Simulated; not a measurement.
Results of a calculation; reference values are marked as such.
Ar10+, configuration [He] 2s1 2p5 (not the ground configuration).

Code: a radial shooting solver on a logarithmic mesh with Libxc functionals. Model: scalar-relativistic Kohn-Sham, PBEsol, spin-polarised, spherical densities, finite nucleus; open shells are filled with parallel spins first; Fermi nuclear charge, rms radius 3.4274 fm.

Energy parts (eV):
part                      energy
total                 -12841.306
kinetic                12918.765
electron-nucleus      -28162.509
Hartree                 3000.338
exchange-correlation    -597.901

Orbitals (lengths in bohr, moments of r in powers of bohr; <r^-3> diverges for s and p1/2; r(max) is where P^2 peaks):
| orbital | occ. | eigenvalue (eV) | r(max) | <r^2> | <r^-3> | <r^4> |
|---|---|---|---|---|---|---|
| 1s up | 1 | -3445.013 | 0.05606 | 0.009863 | - | 0.0002503 |
| 1s down | 1 | -3439.420 | 0.05607 | 0.009850 | - | 0.0002495 |
| 2s up | 1 | -576.3449 | 0.3286 | 0.1809 | - | 0.05622 |
| 2s down | 0 | -565.4564 | 0.3294 | 0.1831 | - | 0.05786 |
| 2p up | 3 | -516.6727 | 0.2686 | 0.1486 | 145.3 | 0.04388 |
| 2p down | 2 | -505.6594 | 0.2688 | 0.1505 | 144.7 | 0.04534 |

The highest occupied level is 2p down at -505.66 eV. The configuration is held as typed, so some empty levels lie below it. The density falls to 0.001 e/bohr^3 at r = 1.22 bohr. The electron density at the nucleus is 4177 e/bohr^3 (large components only). Summed over all electrons, <r^2> = 0.9474 bohr^2, which gives a Langevin (diamagnetic) susceptibility term of -0.75 x 10^-6 cm^3/mol. Spin moment in Bohr magnetons: 2.

Timing: the calculation behind this took 0.07 s on one thread (processor not recorded).
